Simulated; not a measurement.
A set of 12 reactions (group exchange), with CCSD(T)/CBS values in kJ/mol:

```tsv
reaction	ΔE
`COB(C)O` + `N[SiH2]I` → `CB(O)[SiH2]I` + `CON`	430.0
`B[S][GeH3]` + `C=C/C=C\F` → `F/C=[CH]/[GeH3]` + `BSC=C`	69.1
`B[SiH](Cl)BN` + `B[SiH2]O` → `B[SiH](B)O` + `NB[SiH2]Cl`	10.8
`C=CCB(F)F` + SiH₄ → `FB(F)C[SiH3]` + `C=C`	-42.2
`[AlH2][CH2]C[TeH]` + `C=C(Cl)I` → `C=C(Cl)[TeH]` + `[AlH2][CH2]CI`	-16.5
`[CH3][GeH]([CH3])[SiH3]` + `C=CCCCl` → `[CH3][GeH]([SiH3])[Cl]` + `C=CCCC`	-108.8
`N[SiH2][SbH2]` + `[F][AlH2]` → `[F][AlH][SbH2]` + `N[SiH3]`	-33.2
`NC(N)=S` + `O[SiH3]` → `NC(=S)[SiH2]O` + NH₃	-22.6
`NB[SeH]` + `FB[SiH3]` → `FB([SiH3])[SeH]` + `BN`	-21.8
`F/C(Cl)=C\C(F)F` + `FC1OC1(F)F` → `FC(F)C1(F)OC1(F)F` + `C=C(F)Cl`	8.5
`F[SiH2][InH2]` + `[NH2][SnH2][OH]` → `[NH2][SnH]([OH])[SiH2]F` + `[InH3]`	-2.1
`CCCC#N` + `CCC(C)C` → `CCCC(C)(C)CC` + `C#N`	28.9
```

Isolated molecules relaxed with PBE0-D4/def2-TZVP; ΔE leaves out vibrations. CCSD(T)/CBS is the MP2 limit (def2-TZVPP, def2-QZVPP) plus CCSD(T) − MP2 in def2-TZVPP, frozen cores. This one scheme is used for every species. Double bonds are as drawn, so ΔE can hold a change between cis and trans. Functionals use def2-TZVPP. Elements past krypton have def2 core potentials. For Ge, I, In, Sb, Se, Sn, Te outer-core shells are correlated without core-valence functions, which leaves a few kJ/mol of doubt a bond. Scalar relativity is left out up to krypton. One conformer a species, not always the lowest.

(1) Give the mean, mean absolute and largest difference (level minus CCSD(T)/CBS, kJ/mol) for: PBE-D4, r2SCAN-D4, ωB97X-V, ωB97M-V, B2PLYP, r2SCAN, PBE0, HF/def2-TZVPP, SCS-MP2/def2-TZVPP, CCSD/def2-TZVPP, CCSD(T)/def2-TZVPP, HF/def2-QZVPP, HF/CBS(def2), MP2/CBS(def2). (An estimate is asked.)

The largest T1 diagnostic in the set is 0.017, for `NC(=S)[SiH2]O` (customary mark 0.02).

CCSD(T)/CBS is a level of theory with its own doubt, and the functionals carry their triple-zeta basis error, so these figures describe this set and don't rank the functionals.

Results:

(1) Computed: 
```tsv
level	mean	mean absolute	largest
PBE-D4	-0.9	6.6	-35.5
r2SCAN-D4	0.9	3.9	13.5
ωB97X-V	1.0	4.2	14.8
ωB97M-V	0.7	1.9	8.8
B2PLYP	2.4	3.7	18.7
r2SCAN	1.3	4.4	18.1
PBE0	2.2	6.4	26.3
HF/def2-TZVPP	7.6	12.9	37.6
SCS-MP2/def2-TZVPP	1.8	2.2	7.0
CCSD/def2-TZVPP	1.4	2.2	7.5
CCSD(T)/def2-TZVPP	0.1	1.3	-4.3
HF/def2-QZVPP	7.8	13.2	37.9
HF/CBS(def2)	7.8	13.2	38.0
MP2/CBS(def2)	1.5	2.7	19.6
```

Wall-clock times of runs on species here (3 to 26 atoms): PBE-D4/def2-TZVPP single point (48 runs), 0.35 to 20 s each on 2 to 6 threads, plus one NVIDIA H100 GPU for 4 of the runs; wB97X-V/def2-TZVPP single point (48 runs), 0.85 to 27 s each on 2 to 6 threads, plus one NVIDIA H100 GPU for 4 of the runs; MP2/def2-QZVPP single point (39 runs), 2.8 to 36 s each on 2 to 6 threads, plus one NVIDIA H100 GPU for 6 of the runs; PBE0-D4/def2-TZVP vibrational analysis (36 runs), 3 s to 5.3 min each on 2 to 4 threads, plus one NVIDIA H100 GPU for one of the runs. They ran on various AMD EPYC, Arm Neoverse and Intel Xeon processors (where recorded). Some hosts and some GPUs were shared with other jobs. The program was a development build.
